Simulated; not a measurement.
Species: Lr IV. Configuration: [Rn] 5f14. Calculated with a radial shooting solver on a logarithmic mesh with Libxc functionals: Dirac Kohn-Sham, PBE, spin-unpolarised, spherical densities, finite nucleus; Fermi nuclear charge, rms radius 5.95 fm (estimated from 0.836 A^(1/3) + 0.57 fm).

Spin-orbit splittings of the eigenvalues, e(l+1/2) - e(l-1/2), with zeta = 2 splitting/(2l+1) and mean radii in bohr:

| shell | occ. | splitting (eV) | zeta (eV) | <r> j=l-1/2 | <r> j=l+1/2 |
|---|---|---|---|---|---|
| 2p | 6 | 6830 | 4553 | 0.03733 | 0.04918 |
| 3p | 6 | 1619 | 1080 | 0.1149 | 0.1361 |
| 3d | 10 | 303.5 | 121.4 | 0.1165 | 0.1225 |
| 4p | 6 | 445.4 | 296.9 | 0.2620 | 0.3018 |
| 4d | 10 | 77.61 | 31.04 | 0.2947 | 0.3059 |
| 4f | 14 | 21.93 | 6.267 | 0.2873 | 0.2926 |
| 5p | 6 | 118.2 | 78.83 | 0.5501 | 0.6330 |
| 5d | 10 | ? | ? | 0.6869 | 0.7148 |
| 5f | 14 | 2.669 | 0.7625 | 0.9689 | 1.001 |
| 6p | 6 | 18.73 | 12.49 | 1.296 | 1.559 |

Estimate the 5d splitting.

Answer. 17.30 eV (zeta = 6.921 eV).

Cost: the run behind this needed 0.16 s of wall time on one thread (processor not recorded).
